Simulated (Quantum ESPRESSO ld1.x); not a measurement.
Input (ld1.x (Quantum ESPRESSO 7.5)):

```
 &input
    zed=92.0,
    iswitch=1,
    rel=1,
    lsd=1,
    dft='PZ',
    config='[Rn] 5f3 5f1',
    verbosity='high',
    prefix='ld1',
    max_out_wfc=37,
    file_charge='ld1.rho',
 /
```

Standard output:

```
     Program LD1 v.7.5 starts

     --------------------------- All-electron run ----------------------------

     scalar relativistic calculation

     atomic number is 92.00
     dft =PZ   lsd =1 sic =0 latt =0  beta=0.20 tr2=1.0E-14
     Exchange-correlation= PZ
                           (   1   1   0   0   0   0   0)
     mesh =2141 r(mesh) =  99.30654 a.u. xmin = -8.00 dx = 0.00800
     1 Ry =  13.60569312 eV, c = 137.03599908

     n l     nl                  e(Ry)          e(Ha)          e(eV)
     1 0     1S 1( 1.00)   -8528.329571733   -4264.164785867-116033.8350048
     2 0     2S 1( 1.00)   -1595.198594524    -797.599297262 -21703.7825473
     2 1     2P 1( 3.00)   -1324.992159660    -662.496079830 -18027.4367147
     3 0     3S 1( 1.00)    -403.203590043    -201.601795022  -5485.8643122
     3 1     3P 1( 3.00)    -328.246841298    -164.123420649  -4466.0257913
     4 0     4S 1( 1.00)    -103.160637625     -51.580318813  -1403.5719779
     4 1     4P 1( 3.00)     -78.685620347     -39.342810174  -1070.5724036
     3 2     3D 1( 5.00)    -263.354856714    -131.677428357  -3583.1253629
     5 0     5S 1( 1.00)     -23.469241963     -11.734620982   -319.3153040
     5 1     5P 1( 3.00)     -15.894544359      -7.947272180   -216.2562929
     4 2     4D 1( 5.00)     -54.118979011     -27.059489506   -736.3262206
     6 0     6S 1( 1.00)      -4.324373990      -2.162186995    -58.8361055
     5 2     5D 1( 5.00)      -7.966350247      -3.983175123   -108.3877168
     4 3     4F 1( 7.00)     -28.058814443     -14.029407221   -381.7596187
     6 1     6P 1( 3.00)      -2.544281586      -1.272140793    -34.6167145
     5 3     5F 1( 3.00)      -1.027375683      -0.513687841    -13.9781583
     5 3     5F 2( 1.00)      -0.962708833      -0.481354416    -13.0983209
     1 0     1S 2( 1.00)   -8528.329652957   -4264.164826479-116033.8361099
     2 0     2S 2( 1.00)   -1595.198092444    -797.599046222 -21703.7757162
     2 1     2P 2( 3.00)   -1324.991720451    -662.495860226 -18027.4307390
     3 0     3S 2( 1.00)    -403.192429012    -201.596214506  -5485.7124587
     3 1     3P 2( 3.00)    -328.235345568    -164.117672784  -4465.8693839
     4 0     4S 2( 1.00)    -103.152179719     -51.576089859  -1403.4569022
     4 1     4P 2( 3.00)     -78.677863215     -39.338931607  -1070.4668625
     3 2     3D 2( 5.00)    -263.345651827    -131.672825913  -3583.0001240
     5 0     5S 2( 1.00)     -23.430176160     -11.715088080   -318.7837866
     5 1     5P 2( 3.00)     -15.843885568      -7.921942784   -215.5670449
     4 2     4D 2( 5.00)     -54.110548504     -27.055274252   -736.2115177
     6 0     6S 2( 1.00)      -4.254793257      -2.127396628    -57.8894114
     5 2     5D 2( 5.00)      -7.903087224      -3.951543612   -107.5269795
     4 3     4F 2( 7.00)     -28.046888109     -14.023444055   -381.5973527
     6 1     6P 2( 3.00)      -2.488145194      -1.244072597    -33.8529400

     final scf error:  6.5E-15 reached in  25 iterations

     Etot =  -55928.941448 Ry,  -27964.470724 Ha, -760952.014035 eV
     Total magnetization:    2.00 Bohr mag.

     Ekin =   65846.690868 Ry,   32923.345434 Ha,  895889.869115 eV
     Encl = -141621.346858 Ry,  -70810.673429 Ha,-1926856.585020 eV
     Eh   =   20761.626986 Ry,   10380.813493 Ha,  282476.325501 eV
     Exc  =    -915.912443 Ry,    -457.956222 Ha,  -12461.623632 eV

     normalization and overlap integrals

     s(1S/1S) =  1.000000  <r> =   0.0136  <r2> =    0.0003  r(max) =   0.0081
     s(1S/2S) = -0.054186
     s(1S/3S) = -0.023680
     s(1S/4S) = -0.012033
     s(1S/5S) = -0.006047
     s(1S/6S) = -0.002680
     s(2S/2S) =  1.000000  <r> =   0.0573  <r2> =    0.0039  r(max) =   0.0481
     s(2S/3S) = -0.015602
     s(2S/4S) = -0.007536
     s(2S/5S) = -0.003742
     s(2S/6S) = -0.001654
     s(2P/2P) =  1.000000  <r> =   0.0534  <r2> =    0.0035  r(max) =   0.0413
     s(2P/3P) = -0.011750
     s(2P/4P) = -0.005410
     s(2P/5P) = -0.002567
     s(2P/6P) = -0.001008
     s(3S/3S) =  1.000000  <r> =   0.1479  <r2> =    0.0250  r(max) =   0.1362
     s(3S/4S) = -0.005599
     s(3S/5S) = -0.002670
     s(3S/6S) = -0.001170
     s(3P/3P) =  1.000000  <r> =   0.1522  <r2> =    0.0269  r(max) =   0.1395
     s(3P/4P) = -0.004593
     s(3P/5P) = -0.002094
     s(3P/6P) = -0.000816
     s(4S/4S) =  1.000000  <r> =   0.3203  <r2> =    0.1157  r(max) =   0.3055
     s(4S/5S) = -0.001953
     s(4S/6S) = -0.000834
     s(4P/4P) =  1.000000  <r> =   0.3452  <r2> =    0.1353  r(max) =   0.3257
     s(4P/5P) = -0.001566
     s(4P/6P) = -0.000596
     s(3D/3D) =  1.000000  <r> =   0.1384  <r2> =    0.0224  r(max) =   0.1142
     s(3D/4D) = -0.003378
     s(3D/5D) = -0.001356
     s(5S/5S) =  1.000000  <r> =   0.6669  <r2> =    0.4971  r(max) =   0.6327
     s(5S/6S) = -0.000552
     s(5P/5P) =  1.000000  <r> =   0.7521  <r2> =    0.6350  r(max) =   0.7020
     s(5P/6P) = -0.000386
     s(4D/4D) =  1.000000  <r> =   0.3582  <r2> =    0.1476  r(max) =   0.3283
     s(4D/5D) = -0.001133
     s(6S/6S) =  1.000000  <r> =   1.4811  <r2> =    2.4509  r(max) =   1.3528
     s(5D/5D) =  1.000000  <r> =   0.8866  <r2> =    0.8934  r(max) =   0.7979
     s(4F/4F) =  1.000000  <r> =   0.3547  <r2> =    0.1473  r(max) =   0.2843
     s(4F/5F) = -0.000515
     s(6P/6P) =  1.000000  <r> =   1.8338  <r2> =    3.7797  r(max) =   1.6261
     s(5F/5F) =  1.000000  <r> =   1.5284  <r2> =    2.9229  r(max) =   1.0814
     s(5F/5F) =  1.000000  <r> =   1.5536  <r2> =    3.0435  r(max) =   1.0814
     s(5F/4F) = -0.000510
     s(1S/1S) =  1.000000  <r> =   0.0136  <r2> =    0.0003  r(max) =   0.0081
     s(1S/2S) = -0.054186
     s(1S/3S) = -0.023681
     s(1S/4S) = -0.012033
     s(1S/5S) = -0.006053
     s(1S/6S) = -0.002671
     s(2S/2S) =  1.000000  <r> =   0.0573  <r2> =    0.0039  r(max) =   0.0481
     s(2S/3S) = -0.015602
     s(2S/4S) = -0.007536
     s(2S/5S) = -0.003745
     s(2S/6S) = -0.001648
     s(2P/2P) =  1.000000  <r> =   0.0534  <r2> =    0.0035  r(max) =   0.0413
     s(2P/3P) = -0.011750
     s(2P/4P) = -0.005410
     s(2P/5P) = -0.002571
     s(2P/6P) = -0.001000
     s(3S/3S) =  1.000000  <r> =   0.1479  <r2> =    0.0250  r(max) =   0.1362
     s(3S/4S) = -0.005599
     s(3S/5S) = -0.002673
     s(3S/6S) = -0.001166
     s(3P/3P) =  1.000000  <r> =   0.1522  <r2> =    0.0269  r(max) =   0.1395
     s(3P/4P) = -0.004593
     s(3P/5P) = -0.002097
     s(3P/6P) = -0.000810
     s(4S/4S) =  1.000000  <r> =   0.3203  <r2> =    0.1157  r(max) =   0.3055
     s(4S/5S) = -0.001955
     s(4S/6S) = -0.000831
     s(4P/4P) =  1.000000  <r> =   0.3452  <r2> =    0.1353  r(max) =   0.3257
     s(4P/5P) = -0.001568
     s(4P/6P) = -0.000591
     s(3D/3D) =  1.000000  <r> =   0.1384  <r2> =    0.0224  r(max) =   0.1142
     s(3D/4D) = -0.003378
     s(3D/5D) = -0.001359
     s(5S/5S) =  1.000000  <r> =   0.6664  <r2> =    0.4964  r(max) =   0.6327
     s(5S/6S) = -0.000551
     s(5P/5P) =  1.000000  <r> =   0.7514  <r2> =    0.6338  r(max) =   0.7020
     s(5P/6P) = -0.000384
     s(4D/4D) =  1.000000  <r> =   0.3582  <r2> =    0.1476  r(max) =   0.3283
     s(4D/5D) = -0.001135
     s(6S/6S) =  1.000000  <r> =   1.4845  <r2> =    2.4630  r(max) =   1.3528
     s(5D/5D) =  1.000000  <r> =   0.8856  <r2> =    0.8915  r(max) =   0.7979
     s(4F/4F) =  1.000000  <r> =   0.3547  <r2> =    0.1473  r(max) =   0.2843
     s(6P/6P) =  1.000000  <r> =   1.8435  <r2> =    3.8217  r(max) =   1.6261

     ------------------------ End of All-electron run ------------------------
```

Run on one thread of a shared host, so times are rough (Intel(R) Xeon(R) Processor @ 2.60GHz): 0.98 s of CPU time, 1.1 s wall, 25 iterations on 2141 mesh points.
